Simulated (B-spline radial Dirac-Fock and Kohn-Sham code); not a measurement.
**Elastic scattering of 97.8 keV positrons by atomic americium**

Level of theory: relativistic (Dirac) partial waves in the static field of the Dirac-Fock atom, without polarisation or absorption potentials; a radial atomic solver.

```csv
θ (°),dσ/dΩ (Å²/sr),Sherman function
0,371,0.000
10,0.0926,0.001
20,0.00843,0.003
30,0.00194,0.005
40,0.000680,0.007
50,0.000299,0.010
60,0.000154,0.012
70,8.93e-05,0.015
80,5.65e-05,0.016
90,3.84e-05,0.017
100,2.77e-05,0.018
110,2.11e-05,0.017
120,1.68e-05,0.016
130,1.39e-05,0.015
140,1.20e-05,0.013
150,1.07e-05,0.010
160,9.87e-06,0.007
170,9.41e-06,0.003
180,9.26e-06,0.000
```

The total elastic cross section is 0.304 Å², the first transport cross section 0.00131 Å² and the second, weighted with (3/2) sin²θ, 0.00324 Å². The mean deflection is ⟨1 − cos θ⟩ = 0.00432, and 0.039 % of the collisions scatter beyond 90°.

Values without a named source are computed, but for edge energies of neutral atoms, which are taken from tables.
